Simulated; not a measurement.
All-electron atom: Pa LXXII in [Ar] 3d2. All-electron calculation, scalar-relativistic Kohn-Sham, BLYP, spin-polarised, spherical densities, finite nucleus; open shells are filled with parallel spins first (spin-orbit coupling, left out, can overturn this in heavy ions); Fermi nuclear charge, rms radius 5.6995 fm. Program: a radial shooting solver on a logarithmic mesh with Libxc functionals.

Radial electron density D(r) = 4 pi r^2 rho(r):

```
   r/bohr * D(r) (the largest magnitude, 166, reaches the edge; | marks zero)
0.0008493 |     *
0.0009424 |     *
 0.001046 |      *
  0.00117 |       *
 0.001298 |         *
 0.001452 |          *
 0.001611 |            *
 0.001802 |             *
 0.001999 |               *
 0.002218 |                 *
 0.002481 |                   *
 0.002753 |                      *
 0.003079 |                        *
 0.003417 |                           *
 0.003791 |                             *
  0.00424 |                                *
 0.004705 |                                  *
 0.005263 |                                     *
 0.005839 |                                       *
 0.006479 |                                        *
 0.007247 |                                          *
 0.008042 |                                          *
 0.008995 |                                          *
 0.009981 |                                          *
  0.01116 |                                         *
  0.01239 |                                        *
  0.01374 |                                       *
  0.01537 |                                      *
  0.01706 |                                     *
  0.01908 |                                     *
  0.02117 |                                      *
  0.02349 |                                        *
  0.02628 |                                           *
  0.02916 |                                               *
  0.03261 |                                                  *
  0.03618 |                                                     *
  0.04047 |                                                      *
  0.04491 |                                                     *
  0.04983 |                                                  *
  0.05574 |                                            *
  0.06185 |                                      *
  0.06917 |                                *
  0.07676 |                           *
  0.08517 |                         *
  0.09526 |                         *
   0.1057 |                           *
   0.1182 |                            *
   0.1312 |                            *
   0.1456 |                          *
   0.1628 |                      *
   0.1807 |                *
   0.2021 |          *
   0.2242 |      *
   0.2508 |  *
   0.2783 |*
   0.3088 |*
   0.3454 *
   0.3832 *
   0.4286 *
   0.4756 *
```

D(r) has 3 maxima, at r = 0.00878, 0.0405, 0.126 bohr, and minima at 0.0179, 0.0894 bohr, inside which lie 1.87, 10.68 electrons.

Run time: the calculation behind this took 0.12 s (wall time) on one thread (processor not recorded).
